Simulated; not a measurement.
Spin states of [GaCl2]+ ([Cl][Ga+][Cl]). Each multiplicity (1, 3) was relaxed separately from this start (or a copy with other small noise):

```xyz
3

Ga    -0.0298     0.0101     0.0068
Cl     1.5073     0.3552    -1.4173
Cl    -1.4775    -0.3653     1.4105
```

Charge 1. Energies are electronic, without zero-point terms. Only these multiplicities were tried. The multiplicity alone is fixed; the spatial state is the one that the search reached.

Task: Give the order of the spin states from PBE0/def2-TZVP (unrestricted).

Result: Singlet < triplet. The singlet lies lowest; the triplet follows 62.4 kcal/mol above it.

| state | ΔE (kcal/mol) | <S²> | point group | bonding | Hessian |
|---|---|---|---|---|---|
| singlet | 0.0 | 0.00 | D∞h | same bonds, linear | minimum |
| triplet | 62.4 | 2.01 | C2v | same bonds, bent, 76° | minimum |

- singlet: distances Ga1–Cl2 2.024 Å, Ga1–Cl3 2.024 Å; angles at Ga1 180°.
- triplet: distances Ga1–Cl2 2.219 Å, Ga1–Cl3 2.219 Å; angles at Ga1 76°.
